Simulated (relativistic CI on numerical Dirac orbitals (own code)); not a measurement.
## Energy levels of Og LXXXII

These numbers are calculated, not measured: Dirac-Coulomb-Breit CI, separate exchange-only KLI orbitals for each configuration, QED by a radiative potential, unscaled Slater integrals (own radial code, finite nucleus).

Configuration list (outside the closed core [Ar] 3d10): 4s2 4p6 4d, 4s2 4p6 4f, 4s2 4p5 4d2, 4s2 4p5 4d 4f, 4s 4p6 4d2, 4s 4p6 4d 4f, 4s2 4p6 5s, 4s2 4p6 5p, 4s2 4p5 4d 5s, 4p6 4d3, 4p5 4d4, 4p5 4d3 4f, 4s 4p6 4f2, 4s 4p5 4f3, 4p6 4f3. Double excitations out of closed p, d and f shells are left out; levels of such configurations are missing from the list, as are those of other unlisted configurations, and high levels can miss mixing partners. These lack a partner that the ground configuration has and come out too high: 4s2 4p5 4d 5s.

The lowest level is 4s2 4p6 4d 2D_3/2, with 100 % of that term; Hund's rules for 4s2 4p6 4d give 2D with J = 3/2, in agreement.

| No. | Configuration | Term | J | E (10³ cm⁻¹) | % | Next component (%) |
| --- | --- | --- | --- | --- | --- | --- |
| 1 | 4s2 4p6 4d | 2D | 3/2 | 0.0 | 100 |  |
| 2 | 4s2 4p6 4d | 2D | 5/2 | 1709.5 | 100 |  |
| 3 | 4p5 4d2(3F) | 4D° | 3/2 | 2626.2 | 33 | 27 4F° |
| 4 | 4p5 4d2(3F) | 4D° | 1/2 | 2671.5 | 74 | 23 2P° |
| 5 | 4p5 4d2(3F) | 4F° | 5/2 | 2688.1 | 31 | 25 2D° |
| 6 | 4p5 4d2(3F) | 2G° | 7/2 | 2697.4 | 36 | 28 2F° |
| 7 | 4p5 4d2(1S) | 2P° | 3/2 | 2846.0 | 38 | 17 4P° |
| 8 | 4p5 4d2(3F) | 4D° | 5/2 | 4285.3 | 46 | 21 2F° |
| 9 | 4p5 4d2(3F) | 4G° | 9/2 | 4329.0 | 69 | 21 2G° |
| 10 | 4p5 4d2(3F) | 4F° | 7/2 | 4350.2 | 43 | 29 4D° |
| 11 | 4p5 4d2(3F) | 4D° | 3/2 | 4385.4 | 47 | 33 2D° |
| 12 | 4p5 4d2(3P) | 4P° | 5/2 | 4389.1 | 36 | 33 2F° |
| 13 | 4p5 4d2(1G) | 2H° | 11/2 | 4399.4 | 77 | 23 4G° |
| 14 | 4p5 4d2(3F) | 2G° | 7/2 | 4409.8 | 45 | 30 2F° |
| 15 | 4p5 4d2(3P) | 2S° | 1/2 | 4447.5 | 37 | 29 4P° |
| 16 | 4p5 4d2(1G) | 2G° | 7/2 | 4488.4 | 35 | 32 2F° |
| 17 | 4p5 4d2(3P) | 4D° | 5/2 | 4491.8 | 47 | 39 2D° |
| 18 | 4p5 4d2(3P) | 4S° | 3/2 | 4518.7 | 39 | 27 2D° |
| 19 | 4p5 4d2(1G) | 2G° | 9/2 | 4525.0 | 66 | 21 2H° |
| 20 | 4p5 4d2(1G) | 2F° | 5/2 | 4558.2 | 44 | 42 4s2 4p6 4f 2F° |
| 21 | 4p5 4d2(3F) | 2D° | 3/2 | 4734.4 | 49 | 23 4F° |
| 22 | 4p5 4d2(3P) | 2P° | 1/2 | 4802.2 | 74 | 20 4D° |
| 23 | 4s2 4p6 4f | 2F° | 5/2 | 5042.4 | 56 | 35 4s2 4p5 4d2 2F° |
| 24 | 4s2 4p6 4f | 2F° | 7/2 | 5357.0 | 95 | 2 4s2 4p5 4d2 4D° |
| 25 | 4p5 4d2(3F) | 4G° | 11/2 | 6030.2 | 77 | 23 2H° |
| 26 | 4p5 4d2(1D) | 2D° | 5/2 | 6080.6 | 53 | 18 4P° |
| 27 | 4p5 4d2(3F) | 4F° | 9/2 | 6106.3 | 53 | 41 2G° |
| 28 | 4p5 4d2(1D) | 2F° | 7/2 | 6142.4 | 49 | 42 4D° |
| 29 | 4p5 4d2(1D) | 2P° | 1/2 | 6173.4 | 60 | 26 2S° |
| 30 | 4p5 4d2(1S) | 2P° | 3/2 | 6326.3 | 54 | 23 2D° |
| 31 | 4p5 4d2(3F) | 2F° | 7/2 | 6335.6 | 48 | 29 4D° |
| 32 | 4p5 4d2(3P) | 2P° | 3/2 | 6482.7 | 58 | 17 2D° |
| 33 | 4p5 4d2(3F) | 2D° | 5/2 | 6515.0 | 59 | 15 2F° |
| 34 | 4s2 4p5 4d 4f | 4G | 5/2 | 7267.0 | 82 | 13 2F |
| 35 | 4s2 4p5 4d 4f | 2I | 11/2 | 7372.3 | 48 | 32 4I |
| 36 | 4s2 4p5 4d 4f | 4H | 7/2 | 7394.6 | 36 | 32 4G |
| 37 | 4s2 4p5 4d 4f | 4F | 3/2 | 7423.5 | 32 | 26 2D |
| 38 | 4s2 4p5 4d 4f | 4D | 1/2 | 7427.1 | 60 | 34 2P |
| 39 | 4s2 4p5 4d 4f | 2H | 9/2 | 7435.3 | 31 | 31 4H |
| 40 | 4s2 4p5 4d 4f | 2D | 5/2 | 7444.2 | 29 | 25 4F |
| 41 | 4s2 4p5 4d 4f | 2F | 7/2 | 7470.1 | 32 | 28 2G |
| 42 | 4s2 4p5 4d 4f | 4F | 3/2 | 7531.1 | 68 | 18 2D |
| 43 | 4s2 4p5 4d 4f | 4G | 5/2 | 7535.8 | 30 | 28 4F |
| 44 | 4s2 4p5 4d 4f | 2H | 9/2 | 7574.5 | 39 | 28 4H |
| 45 | 4s2 4p5 4d 4f | 4G | 7/2 | 7596.1 | 29 | 28 2G |
| 46 | 4s2 4p5 4d 4f | 4P | 1/2 | 7627.0 | 41 | 25 2S |
| 47 | 4s2 4p5 4d 4f | 2D | 5/2 | 7675.1 | 36 | 20 2F |
| 48 | 4s2 4p5 4d 4f | 2P | 3/2 | 7694.0 | 30 | 22 4D |
| 49 | 4s2 4p5 4d 4f | 4D | 7/2 | 7954.3 | 28 | 25 4F |
| 50 | 4s2 4p5 4d 4f | 2H | 11/2 | 7986.7 | 37 | 29 4H |
| 51 | 4s2 4p5 4d 4f | 4F | 9/2 | 8009.9 | 39 | 35 4G |
| 52 | 4s2 4p5 4d 4f | 4I | 13/2 | 8044.0 | 44 | 43 2I |
| 53 | 4s2 4p5 4d 4f | 4D | 7/2 | 8049.2 | 29 | 22 2F |
| 54 | 4s2 4p5 4d 4f | 2F | 5/2 | 8049.6 | 38 | 20 4D |
| 55 | 4s2 4p5 4d 4f | 2G | 9/2 | 8071.6 | 38 | 26 2H |
| 56 | 4s2 4p5 4d 4f | 2F | 5/2 | 8108.4 | 48 | 25 2D |
| 57 | 4s2 4p5 4d 4f | 4G | 9/2 | 8121.9 | 29 | 27 2H |
| 58 | 4s2 4p5 4d 4f | 2D | 3/2 | 8129.5 | 28 | 26 2P |
| 59 | 4s2 4p5 4d 4f | 2G | 7/2 | 8130.4 | 40 | 19 4D |
| 60 | 4s2 4p5 4d 4f | 2G | 7/2 | 8156.8 | 30 | 21 4D |
| 61 | 4s2 4p5 4d 4f | 4H | 11/2 | 8159.4 | 34 | 31 2H |
| 62 | 4s2 4p5 4d 4f | 2D | 3/2 | 8163.5 | 41 | 30 2P |
| 63 | 4s2 4p5 4d 4f | 4P | 5/2 | 8189.5 | 36 | 26 2D |
| 64 | 4s2 4p5 4d 4f | 2P | 1/2 | 8193.0 | 45 | 29 2S |
| 65 | 4s2 4p5 4d 4f | 4F | 5/2 | 9114.6 | 31 | 29 4D |
| 66 | 4s2 4p5 4d 4f | 4F | 7/2 | 9129.1 | 37 | 20 4G |
| 67 | 4s2 4p5 4d 4f | 4P | 3/2 | 9136.1 | 39 | 26 4D |
| 68 | 4s2 4p5 4d 4f | 4H | 11/2 | 9144.4 | 41 | 41 2H |
| 69 | 4s2 4p5 4d 4f | 4G | 9/2 | 9168.9 | 41 | 21 2G |
| 70 | 4s2 4p5 4d 4f | 2F | 5/2 | 9189.7 | 34 | 21 4D |

Energies count from the lowest computed level; ° marks odd parity. Percentages are summed over parent terms; the parents shown are those of the largest component, closed shells are left out there.

The mean weight of the leading LS term, summed over parents, in these 70 levels is 47 %, and that of the leading jj configuration (from the same eigenvectors) 98 %, so jj coupling describes them better and the LS labels are nominal.

At this charge energies of transitions that change n are usually good to better than 1 %, and those within a shell (Δn = 0) to a few per cent.

LS names give the leading component of a level, which can be under half, so a name can repeat, a term be missing and a line seem to break the LS rules.

Cost: the run behind this took 1.1 s of wall time on one thread of Intel Xeon 6975P-C (Granite Rapids). The host was shared with other jobs, which can slow a run.
